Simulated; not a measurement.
The radon ion Rn+, 85 electrons, occupied as [Hg] 6p5. All-electron calculation, scalar-relativistic Kohn-Sham, LDA (Slater exchange, VWN5 correlation), spin-polarised, spherical densities, point nucleus; open shells are filled with parallel spins first (spin-orbit coupling, left out, can overturn this in heavy ions); hard spherical wall at 12 bohr. Program: a radial shooting solver on a logarithmic mesh with Libxc functionals.

Normalised radial functions P(r) = r R(r), r in bohr:

```
   r/bohr * 5p down, o 5d up (the largest magnitude, 1.14, reaches the edge; | marks zero, & curves that meet)
0.0007998                             &
 0.001282                             &
 0.002072                             &
 0.003322                             o*
 0.005326                             o*
 0.008539                             o  *
  0.01369                             o    *
  0.02195                             |o     *
  0.03519                             |  o    *
  0.05641                             |  *   o
  0.09044                     *       |         o
    0.145                   *         |    o
   0.2343                   o         |          *
   0.3757                  o          |           *
   0.6022        *                    |            o
   0.9655  *                          |                         o
    1.548                     *       |             o
    2.482                            *|  o
    3.979                             &
    6.378                             &
    10.23                             &
```

5p down: eigenvalue -137.24 eV, 3 radial nodes at r = 0.0652, 0.187, 0.450 bohr, <r> = 0.870 bohr, 90 % of the charge inside 1.25 bohr. 5d up: eigenvalue -55.838 eV, 2 radial nodes at r = 0.171, 0.480 bohr, <r> = 1.08 bohr, 90 % of the charge inside 1.59 bohr.

The calculation behind this needed 0.44 s (wall time) on one thread (processor not recorded).
